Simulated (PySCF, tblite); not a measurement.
Isomers of C7H17OP. Computed with GFN2-xTB (tblite): harmonic, unscaled wavenumbers at the GFN2-xTB geometry, gas phase. Errors from tens to a few hundred cm⁻¹ against measured bands are possible. One conformer each.

Electronic energies: PBE0/pcSseg-1 single points on the GFN2-xTB geometries (PySCF, gas phase).

```csv
SMILES,"electronic energy, lowest = 0 (kcal/mol)"
CC[P@](C)(=O)C(C)(C)C,0.6
COCP(C)C(C)(C)C,39.7
CCCC[P@](C)(=O)CC,0.0
CCCCP(CC)CO,30.7
```

Task: How do GFN2-xTB zero-point energies change the relative energies?

Result: 
| SMILES | ZPE (kcal/mol) | of it from modes above 1550 cm⁻¹ | electronic (kcal/mol) | with ZPE, lowest = 0 (kcal/mol) | lowest mode (cm⁻¹) | rings |
| --- | --- | --- | --- | --- | --- | --- |
| CCCC[P@](C)(=O)CC | 142.7 | 72.9 | 0.0 | 0.0 | 40 | 0 |
| CC[P@](C)(=O)C(C)(C)C | 142.2 | 73.3 | 0.6 | 0.2 | 18 | 0 |
| CCCCP(CC)CO | 142.9 | 73.1 | 30.7 | 31.0 | 35 | 0 |
| COCP(C)C(C)(C)C | 141.8 | 72.6 | 39.7 | 38.8 | 35 | 0 |

The zero-point energies span 1.1 kcal/mol, from `COCP(C)C(C)(C)C` to `CCCCP(CC)CO`. The order is unchanged.

Task: And how do the electronic energies of GFN2-xTB itself compare?

Result: `CCCC[P@](C)(=O)CC` 3.5; `CC[P@](C)(=O)C(C)(C)C` 0.0; `CCCCP(CC)CO` 49.7; `COCP(C)C(C)(C)C` 49.7 kcal/mol, lowest = 0. Against the energies above, taken from the same isomer `CCCC[P@](C)(=O)CC`, the largest difference is 15.5 kcal/mol.

Task: What do entropy and thermal enthalpy add at 298.15 K and 1 bar (rigid rotor, harmonic oscillator, one conformer each)?

Result: 
```
           SMILES  point group  symmetry number  S (cal/(mol K))  H − H(0) (kcal/mol)  ZPE + H − H(0) − TS (kcal/mol)
CCCC[P@](C)(=O)CC           C1                1            114.8                 8.93                           117.4
      CCCCP(CC)CO           C1                1            116.0                 8.95                           117.2
  COCP(C)C(C)(C)C           C1                1            112.3                 8.94                           117.3
```

Not tabulated: `CC[P@](C)(=O)C(C)(C)C` (lowest mode only 18 cm⁻¹).

Wall times with 26 atoms in the input, where recorded: PBE0/pcSseg-1 NMR shielding in PySCF (4 runs), 61 s to 1.8 min each. They ran on one thread of Arm Neoverse N1 or Arm Neoverse V1 (where recorded). Some hosts were shared, so the times are rough.
